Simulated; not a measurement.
The numbers below are computed, except where a source is named.
The nobelium ion No45+, configuration [Kr] 4d10 4f11. Level of theory: non-relativistic Kohn-Sham, LDA (Slater exchange, Perdew-Wang correlation), spin-unpolarised, spherical densities, point nucleus; relativity is left out, which matters for an element this heavy (a radial shooting solver on a logarithmic mesh with Libxc functionals).

Unscreened Slater integrals over Kohn-Sham orbitals (cm^-1).

F0(4f,4f): 729820
F2(4f,4f): 389390
F4(4f,4f): 254820
F6(4f,4f): 186670
F0(4f,4d): 687880
F2(4f,4d): 341800
F4(4f,4d): 221220
G1(4f,4d): 344990
G3(4f,4d): 239190
G5(4f,4d): 176070
F0(4f,4p): 673360
F2(4f,4p): 333560
G2(4f,4p): 249400
G4(4f,4p): 185810
F0(4f,4s): 668760
G3(4f,4s): 206150
F0(4d,4d): 663760
F2(4d,4d): 340070
F4(4d,4d): 231290
F0(4d,4p): 651000
F2(4d,4p): 334440
G1(4d,4p): 406250
G3(4d,4p): 262480
F0(4d,4s): 646650
G2(4d,4s): 308730
F0(4p,4p): 641150
F2(4p,4p): 336130
F0(4p,4s): 637130
G1(4p,4s): 429950
F0(4s,4s): 633620

Derived for the open shells (J is the average intra-shell exchange parameter used in DFT+U). 4f: F4/F2 = 0.654, F6/F2 = 0.479, J = (286 F2 + 195 F4 + 250 F6)/6435 = 32280 cm^-1.

The run behind this took 0.08 s of wall time on one thread (processor not recorded).
